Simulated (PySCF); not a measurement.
In(F)2(Cl)(NH3) (ClF2H3InN), SMILES N.[F][In]([F])[Cl] (of its parts, which are bonded in the computed structure), neutral, multiplicity 1.

The structure is a stationary point at B3LYP-D3(BJ)/def2-SVP. The structure was generated by enumeration; whether it is a known compound was not checked. The def2 effective core potentials stand for the cores of In; spin–orbit coupling is left out.

Two levels are set side by side: TDA-PBE/def2-SVPD (PySCF) and TDA-LC-ωPBE/def2-SVPD (PySCF). Vertical, same geometry. The lowest singlet is HOMO→LUMO 98 % with PBE and HOMO→LUMO 80 % with the other functional; states are paired by order. Differences are taken from unrounded values.

| quantity | TDA-PBE |
|---|---|
| lowest singlet excitation (eV) | 4.75 |
| lowest triplet excitation (TDA) (eV) | 4.42 |
| first bright state (f over 0.05) (eV) | 5.45 |
| its oscillator strength | 0.06 |

Q: These are the TDA-PBE values. What does TDA-LC-ωPBE give? (An estimate is asked for; the answer gives what the named calculation found.)

A: 
| quantity | TDA-LC-ωPBE | TDA-PBE minus TDA-LC-ωPBE |
|---|---|---|
| lowest singlet excitation (eV) | 6.46 | -1.71 |
| lowest triplet excitation (TDA) (eV) | 5.96 | -1.54 |
| first bright state (f over 0.05) (eV) | 7.42 | -1.97 |
| its oscillator strength | 0.20 | -0.14 |

A lower first singlet is the usual sign of a functional without exact exchange. Differences between two approximate levels are no errors against the true value.

Rough cost on one machine, each run with all the roots and properties that it gave: TDA-LC-ωPBE against TDA-PBE about 3 times.
